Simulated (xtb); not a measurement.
xtb input (GFN2-xTB):

```bash
xtb mol.xyz --gfn 2 --sp --chrg -1 --uhf 1
```
mol.xyz:
```
3

Mg     1.21334304     0.34241078     0.22505461
I     -0.36320996     1.75361716    -1.53487368
I      0.08849078    -1.83114413     1.48391792
```

Output:

```
           -------------------------------------------------
          |                Calculation Setup                |
           -------------------------------------------------

           -------------------------------------------------
          |                 G F N 2 - x T B                 |
           -------------------------------------------------

        Reference                      10.1021/acs.jctc.8b01176
      * Hamiltonian:
        H0-scaling (s, p, d)           1.850000    2.230000    2.230000
        zeta-weighting                 0.500000
      * Dispersion:
        s8                             2.700000
        a1                             0.520000
        a2                             5.000000
        s9                             5.000000
      * Repulsion:
        kExp                           1.500000    1.000000
        rExp                           1.000000
      * Coulomb:
        alpha                          2.000000
        third order                    shell-resolved
        anisotropic                    true
        a3                             3.000000
        a5                             4.000000
        cn-shift                       1.200000
        cn-exp                         4.000000
        max-rad                        5.000000

          ...................................................
          :                      SETUP                      :
          :.................................................:
          :  # basis functions                  30          :
          :  # atomic orbitals                  27          :
          :  # shells                            9          :
          :  # electrons                        17          :
          :  max. iterations                   250          :
          :  Hamiltonian                  GFN2-xTB          :
          :  restarted?                      false          :
          :  GBSA solvation                  false          :
          :  PC potential                    false          :
          :  electronic temp.          300.0000000     K    :
          :  accuracy                    1.0000000          :
          :  -> integral cutoff          0.2500000E+02      :
          :  -> integral neglect         0.1000000E-07      :
          :  -> SCF convergence          0.1000000E-05 Eh   :
          :  -> wf. convergence          0.1000000E-03 e    :
          :  Broyden damping             0.4000000          :
          :  net charge                         -1          :
          :  unpaired electrons                  1          :
          ...................................................

 iter      E             dE          RMSdq      gap      omega  full diag
   1     -5.3270522 -0.532705E+01  0.243E+01    2.30       0.0  T
   2     -6.5320648 -0.120501E+01  0.380E+01    0.04       1.0  T
   3     -8.0524768 -0.152041E+01  0.243E+01    3.28       1.0  T
   4     -8.2364181 -0.183941E+00  0.161E+01    4.81       1.0  T
   5     -8.4842631 -0.247845E+00  0.699E+00    6.67       1.0  T
   6     -8.4787441  0.551900E-02  0.463E+00    6.98       1.0  T
   7     -8.4777088  0.103526E-02  0.110E+01    7.74       1.0  T
   8     -8.4987485 -0.210397E-01  0.490E+00    6.81       1.0  T
   9     -8.4972520  0.149643E-02  0.246E+00    6.43       1.0  T
  10     -8.4988524 -0.160041E-02  0.551E-01    6.69       1.0  T
  11     -8.4988255  0.269200E-04  0.484E-01    6.70       1.0  T
  12     -8.4988481 -0.225399E-04  0.665E-02    6.71       1.0  T
  13     -8.4988565 -0.845786E-05  0.310E-02    6.72       1.9  T
  14     -8.4988592 -0.266139E-05  0.128E-02    6.72       4.5  T
  15     -8.4988598 -0.667768E-06  0.656E-03    6.72       8.8  T
  16     -8.4988600 -0.150646E-06  0.351E-03    6.72      16.4  T
  17     -8.4988600  0.108891E-09  0.518E-04    6.72     111.5  T
  18     -8.4988600 -0.873445E-09  0.762E-04    6.72      75.8  T

   *** convergence criteria satisfied after 18 iterations ***

         #    Occupation            Energy/Eh            Energy/eV
      -------------------------------------------------------------
         1        2.0000           -0.5122484             -13.9390
       ...           ...                  ...                  ...
         3        2.0000           -0.2482934              -6.7564
         4        2.0000           -0.2245387              -6.1100
         5        2.0000           -0.2245326              -6.1098
         6        2.0000           -0.2222725              -6.0483
         7        2.0000           -0.2168262              -5.9001
         8        2.0000           -0.2152521              -5.8573
         9        1.0000           -0.0916524              -2.4940 (HOMO)
        10                          0.1553477               4.2272 (LUMO)
        11                          0.1639549               4.4614
        12                          0.1857198               5.0537
        13                          0.1867412               5.0815
        14                          0.1990047               5.4152
       ...                                ...                  ...
        27                          1.5568766              42.3648
      -------------------------------------------------------------
                  HL-Gap            0.2470000 Eh            6.7212 eV
             Fermi-level           -0.0608023 Eh           -1.6545 eV

 SCC (total)                   0 d,  0 h,  0 min,  0.003 sec
 SCC setup                      ...        0 min,  0.000 sec (  1.669%)
 Dispersion                     ...        0 min,  0.000 sec (  0.769%)
 classical contributions        ...        0 min,  0.000 sec (  0.248%)
 integral evaluation            ...        0 min,  0.001 sec ( 16.488%)
 iterations                     ...        0 min,  0.002 sec ( 59.533%)
 molecular gradient             ...        0 min,  0.001 sec ( 19.468%)
 printout                       ...        0 min,  0.000 sec (  1.221%)

         :::::::::::::::::::::::::::::::::::::::::::::::::::::
         ::                     SUMMARY                     ::
         :::::::::::::::::::::::::::::::::::::::::::::::::::::
         :: total energy              -8.494242092015 Eh    ::
         :: gradient norm              0.034641087503 Eh/a0 ::
         :: HOMO-LUMO gap              6.721213308787 eV    ::
         ::.................................................::
         :: SCC energy                -8.498859991300 Eh    ::
         :: -> isotropic ES            0.153606531234 Eh    ::
         :: -> anisotropic ES         -0.002610986414 Eh    ::
         :: -> anisotropic XC         -0.008081837754 Eh    ::
         :: -> dispersion             -0.002507786347 Eh    ::
         :: repulsion energy           0.004617899285 Eh    ::
         :: add. restraining           0.000000000000 Eh    ::
         :: total charge              -1.000000000000 e     ::
         :::::::::::::::::::::::::::::::::::::::::::::::::::::

           -------------------------------------------------
          |                Property Printout                |
           -------------------------------------------------

    * Orbital Energies and Occupations

         #    Occupation            Energy/Eh            Energy/eV
      -------------------------------------------------------------
         1        2.0000           -0.5122484             -13.9390
         2        2.0000           -0.5101655             -13.8823
         3        2.0000           -0.2482934              -6.7564
         4        2.0000           -0.2245387              -6.1100
         5        2.0000           -0.2245326              -6.1098
         6        2.0000           -0.2222725              -6.0483
         7        2.0000           -0.2168262              -5.9001
Note: The following floating-point exceptions are signalling: IEEE_UNDERFLOW_FLAG IEEE_DENORMAL
normal termination of xtb
         8        2.0000           -0.2152521              -5.8573
         9        1.0000           -0.0916524              -2.4940 (HOMO)
        10                          0.1553477               4.2272 (LUMO)
        11                          0.1639549               4.4614
        12                          0.1857198               5.0537
        13                          0.1867412               5.0815
        14                          0.1990047               5.4152
        15                          0.2067120               5.6249
        16                          0.2726727               7.4198
        17                          0.2780423               7.5659
        18                          0.2782297               7.5710
        19                          0.2784102               7.5759
        20                          0.2798571               7.6153
       ...                                ...                  ...
        27                          1.5568766              42.3648
      -------------------------------------------------------------
                  HL-Gap            0.2470000 Eh            6.7212 eV
             Fermi-level           -0.0608023 Eh           -1.6545 eV

     #   Z          covCN         q      C6AA      α(0)
     1  12 Mg       1.561     0.260   116.799    25.772
     2  53 I        0.781    -0.630   421.213    35.431
     3  53 I        0.781    -0.630   421.213    35.431

 Mol. C6AA /au·bohr⁶  :       2630.695011
 Mol. C8AA /au·bohr⁸  :     240390.445233
 Mol. α(0) /au        :         96.633580

Wiberg/Mayer (AO) data.
largest (>0.10) Wiberg bond orders for each atom

 ---------------------------------------------------------------------------
     #   Z sym  total        # sym  WBO       # sym  WBO       # sym  WBO
 ---------------------------------------------------------------------------
     1  12 Mg   1.281 --     3 I    0.640     2 I    0.640
     2  53 I    0.665 --     1 Mg   0.640
     3  53 I    0.665 --     1 Mg   0.640
 ---------------------------------------------------------------------------

Topologies differ in total number of bonds
Writing topology from bond orders to xtbtopo.mol

molecular dipole:
                 x           y           z       tot (Debye)
 q only:        0.923       0.261       0.171
   full:        1.326       0.374       0.246       3.557
molecular quadrupole (traceless):
                xx          xy          yy          xz          yz          zz
 q only:       13.334       3.275      -9.777      -1.944      18.362      -3.557
  q+dip:       18.485       4.134     -14.091      -3.576      28.039      -4.393
   full:       17.548       3.748     -13.612      -3.779      27.748      -3.936

           -------------------------------------------------
          | TOTAL ENERGY               -8.494242092015 Eh   |
          | GRADIENT NORM               0.034641087503 Eh/α |
          | HOMO-LUMO GAP               6.721213308787 eV   |
           -------------------------------------------------

------------------------------------------------------------------------
------------------------------------------------------------------------
 total:
 SCF:
```
